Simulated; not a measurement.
Spin states of [B3H5N3]+, started from a rough xTB geometry. Each multiplicity (1, 3) was relaxed separately from this start (or a copy with other small noise):

```xyz
11

B     -0.4438     1.3315    -0.1293
N     -1.5061     0.5200     0.0839
B     -1.0215    -0.8209     0.2255
N      0.3682    -1.0267     0.0640
B      1.3290    -0.0821    -0.1105
N      0.8790     1.3226    -0.2439
H     -2.4881     0.7066     0.2172
H     -1.8313    -1.7151     0.3771
H      0.6839    -2.0506     0.1794
H      2.4844    -0.2754    -0.2298
H      1.5463     2.0902    -0.4337
```

Charge 1. Energies are electronic, without zero-point terms. Only these multiplicities were tried. The multiplicity alone is fixed; the spatial state is the one that the search reached.

Question: Give the order of the spin states from PBE0/def2-TZVP (unrestricted).

Answer: Singlet < triplet. The singlet lies lowest; the triplet follows 74.7 kcal/mol above it.

| state | ΔE (kcal/mol) | <S²> | point group | bonding | Hessian |
|---|---|---|---|---|---|
| singlet | 0.0 | 0.00 | C2v | same bonds | minimum |
| triplet | 74.7 | 2.01 | Cs | same bonds | minimum |

- singlet: Bond lengths (Å): B1–N2 1.334, B1–N6 1.334, N2–B3 1.485, N2–H7 1.009, B3–N4 1.422, B3–H8 1.184, N4–B5 1.422, N4–H9 1.012 (the first ones only); angles (°): N2–B1–N6 148.8, B1–N2–B3 105.4, B1–N2–H7 132.5, B3–N2–H7 122.0, N2–B3–N4 116.0, N2–B3–H8 118.8, N4–B3–H8 125.2, B3–N4–B5 128.3 (the first ones only).
- triplet: Bond lengths (Å): B1–N2 1.384, B1–N6 1.508, N2–B3 1.439, N2–H7 1.012, B3–N4 1.470, B3–H8 1.184, N4–B5 1.398, N4–H9 1.014 (the first ones only); angles (°): N2–B1–N6 116.4, B1–N2–B3 123.2, B1–N2–H7 119.1, B3–N2–H7 117.7, N2–B3–N4 117.4, N2–B3–H8 122.3, N4–B3–H8 120.4, B3–N4–B5 126.1 (the first ones only).
